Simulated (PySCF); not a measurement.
## Electric field gradients and quadrupole coupling constants

C4H13BCl2N2Si.
Atom-mapped SMILES: `[CH3:1][N:2]([CH3:3])[SiH2:4][N:5]([CH3:6])[CH2:7][B:8]([Cl:9])[Cl:10]` (hydrogens: H11, H12, H13 on C1; H14, H15, H16 on C3; H17, H18 on Si4; H19, H20, H21 on C6; H22, H23 on C7)

Structure used (PBE0-D3(BJ)/def2-SVP), in Å, numbered top down from 1:
```
atom  x, y, z in Å
C1    -1.1648    0.1546    2.1002
N2    -0.5050    0.2252    0.8212
C3    -1.3232   -0.1582   -0.2992
Si4    1.0493    0.9696    0.6788
N5     2.1351    0.1833    1.8073
C6     2.1071   -1.2498    1.9963
C7     3.1348    0.9316    2.5823
B8     4.2878    0.9129    1.5306
Cl9    5.4386   -0.4159    1.4447
Cl10   4.3695    2.1500    0.2785
H11   -0.4650    0.4197    2.9077
H12   -1.5335   -0.8682    2.3082
H13   -2.0345    0.8381    2.1661
H14   -1.6915   -1.1965   -0.1904
H15   -2.2127    0.4923   -0.4161
H16   -0.7469   -0.1046   -1.2343
H17    1.4066    0.8280   -0.7655
H18    1.1199    2.4105    1.0798
H19    1.9667   -1.5032    3.0637
H20    1.2593   -1.6714    1.4368
H21    3.0290   -1.7512    1.6521
H22    2.7628    1.9424    2.8115
H23    3.3475    0.4130    3.5304
```

Field gradients from the PBE0/pcSseg-1 density (PySCF, non-relativistic), principal values in atomic units, ordered |Vxx| ≤ |Vyy| ≤ |Vzz|:

```json
{"atom": "N2", "Vxx": "0.3546", "Vyy": "0.7599", "Vzz": "-1.1144"}
{"atom": "N5", "Vxx": "0.2664", "Vyy": "0.7582", "Vzz": "-1.0246"}
{"atom": "B8", "Vxx": "-0.0333", "Vyy": "-0.3281", "Vzz": "0.3615"}
{"atom": "Cl9", "Vxx": "-0.4523", "Vyy": "-1.7461", "Vzz": "2.1984"}
{"atom": "Cl10", "Vxx": "-0.5435", "Vyy": "-1.6822", "Vzz": "2.2257"}
```

Q: Find the asymmetry η = (Vxx − Vyy)/Vzz and the couplings χ = eQV/h (234.96 MHz × Q in barn × V in au), with Q(14N) = 0.02044 b, Q(11B) = 0.04059 b, Q(35Cl) = −0.0817 b.

A: 
| atom | environment | nucleus | η | χzz (MHz) | χxx (MHz) | χyy (MHz) |
| --- | --- | --- | --- | --- | --- | --- |
| N2 | silicon-bound nitrogen | 14N | 0.36 | -5.35 | 1.70 | 3.65 |
| N5 | silicon-bound nitrogen | 14N | 0.48 | -4.921 | 1.280 | 3.641 |
| B8 | three-coordinate boron | 11B | 0.82 | 3.447 | -0.318 | -3.129 |
| Cl9 | chlorine bonded to B | 35Cl | 0.59 | -42.20 | 8.68 | 33.52 |
| Cl10 | chlorine bonded to B | 35Cl | 0.51 | -42.73 | 10.43 | 32.29 |

Q: What is Vzz at Cl9 in SI units (1 au = 9.71736 × 10²¹ V/m²)?

A: 2.1984 au = 21.363 × 10²¹ V/m².

Q: And the gradient at the other heavy atoms, for which no coupling is worked out here?

A: 
```tsv
atom	environment	Vzz (au)	η
C1	N-methyl carbon	0.219	0.07
C3	N-methyl carbon	0.230	0.11
Si4	SiH2 silicon	-0.302	0.83
C6	N-methyl carbon	0.264	0.13
C7	sp3 carbon bound to nitrogen	0.314	0.25
```

Q: What couplings would deuterons (Q(2H) = 0.00286 b) have in place of the hydrogens, at this geometry?

A: 
| atom | bonded to | bond length (Å) | Vzz (au) | η | χzz (kHz) |
| --- | --- | --- | --- | --- | --- |
| H11 | C1 | 1.101 | 0.2853 | 0.08 | 192 |
| H12 | C1 | 1.107 | 0.2777 | 0.06 | 187 |
| H13 | C1 | 1.108 | 0.2758 | 0.05 | 185 |
| H14 | C3 | 1.107 | 0.2770 | 0.06 | 186 |
| H15 | C3 | 1.108 | 0.2749 | 0.06 | 185 |
| H16 | C3 | 1.100 | 0.2871 | 0.07 | 193 |
| H17 | Si4 | 1.495 | 0.1372 | 0.03 | 92 |
| H18 | Si4 | 1.497 | 0.1358 | 0.04 | 91 |
| H19 | C6 | 1.106 | 0.2792 | 0.07 | 188 |
| H20 | C6 | 1.100 | 0.2849 | 0.08 | 191 |
| H21 | C6 | 1.104 | 0.2763 | 0.07 | 186 |
| H22 | C7 | 1.101 | 0.2850 | 0.06 | 192 |
| H23 | C7 | 1.101 | 0.2859 | 0.07 | 192 |

Isolated species at its PBE0-D3(BJ)/def2-SVP geometry (one conformer only). These gradients aren't converged with respect to the basis.

The run behind these numbers computed NMR shieldings as well. The run took 74 s of wall time on an Arm Neoverse V2 with one thread, shared host with 96 logical CPUs at a one-minute load of 55, and the process peaked at 1.3 GiB of memory.
